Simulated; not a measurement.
Reaction (ligand exchange at the Si–O bond): `[SiH3]OC1=CS1` + `OCF` → `FCO[SiH3]` + `OC1=CS1`

Isolated molecules relaxed with PBE0-D4/def2-TZVP; ΔE leaves out vibrations. CCSD(T)/CBS is the MP2 limit (def2-TZVPP, def2-QZVPP) plus CCSD(T) − MP2 in def2-TZVPP, frozen cores. Functionals use def2-TZVPP. B3LYP here is the variant with VWN-RPA as its local correlation; programs differ in this. Each species was taken in one conformer, which may not be the lowest.

| species | B3LYP-D4 energy (Eh) |
| --- | --- |
| `[SiH3]OC1=CS1` | -841.58867 |
| `OCF` | -215.07353 |
| `FCO[SiH3]` | -505.83572 |
| `OC1=CS1` | -550.82162 |

Task: Work out ΔE.

Result: ΔE = (-505.83572) + (-550.82162) − (-841.58867) − (-215.07353) = 0.00486 Eh = +12.8 kJ/mol. CCSD(T)/CBS gives +12.3 kJ/mol.

Largest T1 diagnostic among the species: 0.013.

The D4 term adds +3.5 kJ/mol with B3LYP and +2.0 kJ/mol with PBE0; it sums over pairs of atoms, weighted by their polarisabilities, and B3LYP, whose exchange is more repulsive, gets the larger term. In def2-TZVPP, CCSD(T) changes the Hartree–Fock value by +4.5 kJ/mol (the triples alone add +1.3 kJ/mol) and MP2 changes it by +6.4 kJ/mol.

Wall-clock times of runs on species here (6 to 9 atoms): PBE0-D4/def2-TZVPP single point (4 runs), 0.9 to 3.3 s each on 2 to 4 threads; PBE0-D4/def2-TZVP vibrational analysis (3 runs), 24 s to 2 min each on 2 threads. The processor was Arm Neoverse V1 (where recorded). Some hosts were shared, and the program was a development build.
